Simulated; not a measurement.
Species: C₂H₃BF, SMILES `C=C[B-]F` (charge -1, multiplicity 1).

Question: Give a relaxed geometry from B3LYP-D3(BJ)/def2-SVPD run with an electronic-structure code.

Answer: This is not unique; one that fits is the end point of this relaxation (other conformers can exist; outside a Z-matrix the atoms follow the SMILES, hydrogens last).
Z-matrix (Å, degrees):
```
C
C 1 1.3557
H 2 1.0948 1 122.86
H 2 1.0955 3 116.09 1 -178.30
H 1 1.1078 2 116.17 3 -1.42
B 1 1.5682 5 112.30 2 173.79
F 6 1.3946 1 111.52 5 76.50
```
